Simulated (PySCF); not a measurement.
Compound: 4-methylbenzylamine, C8H11N.
Structure used (PBE0-D3(BJ)/def2-SVP), in Å, numbered top down from 1:
```xyz
20
C8H11N angstrom
C      3.2554    0.4848    0.3417
C      1.7935    0.2361    0.1042
C      1.1254    0.8104   -0.9837
C     -0.2222    0.5510   -1.2204
C     -0.9563   -0.2907   -0.3776
C     -2.4375   -0.5080   -0.5840
N     -3.3029    0.4463    0.0918
C     -0.2890   -0.8648    0.7096
C      1.0585   -0.6058    0.9469
H      3.5608    1.4762   -0.0228
H      3.5077    0.4208    1.4101
H      3.8743   -0.2612   -0.1847
H      1.6738    1.4715   -1.6607
H     -0.7159    1.0106   -2.0822
H     -2.6648   -0.4765   -1.6620
H     -2.7095   -1.5208   -0.2444
H     -3.1080    0.4317    1.0920
H     -3.0697    1.3904   -0.2129
H     -0.8358   -1.5316    1.3836
H      1.5537   -1.0701    1.8044
```

Computed with PySCF at CAM-B3LYP/def2-SVPD, non-relativistic, on one gas-phase PBE0-D3(BJ)/def2-SVP geometry that isn't relaxed in the solvent. The solvent is an IEF-PCM continuum (van der Waals radii × 1.2), and excitations are vertical TDDFT with non-equilibrium linear response and a frozen core. The model holds no explicit solvent molecules, cavitation or dispersion.

Gas-phase singlets (H = HOMO, L = LUMO):

```json
{"state": "S1", "E (eV)": "5.261", "λ (nm)": "236", "f": "0.005", "leading configurations": "H→L 62%, H-1→L+1 31%"}
{"state": "S2", "E (eV)": "5.874", "λ (nm)": "211", "f": "0.119", "leading configurations": "H→L+1 75%, H-1→L 22%"}
{"state": "S3", "E (eV)": "6.353", "λ (nm)": "195", "f": "0.096", "leading configurations": "H-2→L+1 35%, H→L+2 17%"}
{"state": "S4", "E (eV)": "6.550", "λ (nm)": "189", "f": "0.062", "leading configurations": "H-2→L 49%, H→L 28%"}
{"state": "S5", "E (eV)": "6.615", "λ (nm)": "187", "f": "0.021", "leading configurations": "H→L+2 42%, H-2→L+1 28%"}
```

How does the list change in benzene (ε = 2.271)?

| state | E (eV) | λ (nm) | f | leading configurations | change by rank (eV) |
| --- | --- | --- | --- | --- | --- |
| S1 | 5.261 | 236 | 0.010 | H→L 64%, H-1→L+1 30% | 0.000 |
| S2 | 5.841 | 212 | 0.169 | H→L+1 77%, H-1→L 20% | -0.033 |
| S3 | 6.385 | 194 | 0.266 | H-2→L+1 35%, H-1→L 26% | +0.032 |
| S4 | 6.539 | 190 | 0.284 | H-1→L+1 44%, H→L 33% | -0.011 |
| S5 | 6.654 | 186 | 0.168 | H→L+2 51%, H-1→L 20% | +0.039 |

How do the frontier levels move from gas to benzene?

```tsv
orbital	gas (eV)	solvent (eV)	change (eV)	Löwdin shares, gas	Löwdin shares, solvent
LUMO+2	1.38	1.48	+0.10	C1 16 %, C9 8 %, C3 8 %, C8 6 %	C1 14 %, C9 9 %, C3 9 %, C8 7 %
LUMO+1	0.80	0.85	+0.05	C2 19 %, C5 19 %, C4 10 %, C8 10 %	C2 20 %, C5 19 %, C4 10 %, C8 10 %
LUMO	0.73	0.78	+0.05	C3 17 %, C9 17 %, C8 17 %, C4 17 %	C3 17 %, C9 17 %, C8 17 %, C4 17 %
HOMO	-7.90	-7.88	+0.02	N7 22 %, C5 18 %, C2 16 %, C8 8 %	N7 19 %, C5 18 %, C2 17 %, C8 8 %
HOMO-1	-8.53	-8.49	+0.04	C4 20 %, C8 20 %, C9 20 %, C3 20 %	C4 20 %, C8 20 %, C9 20 %, C3 20 %
HOMO-2	-8.70	-8.70	0.00	N7 42 %, C6 13 %, C5 11 %, C2 6 %	N7 45 %, C6 13 %, C5 10 %, C2 5 %
HOMO-3	-10.88	-10.80	+0.08	C5 12 %, C8 11 %, C4 11 %, C9 10 %	C5 12 %, C8 11 %, C4 11 %, C9 10 %
```

The HOMO–LUMO gap goes from 8.63 to 8.66 eV.

Cost: about 2 min of CPU time on one thread; the machine was shared, so the figure is rough. This is the whole response run at CAM-B3LYP/def2-SVPD in benzene, SCF included.
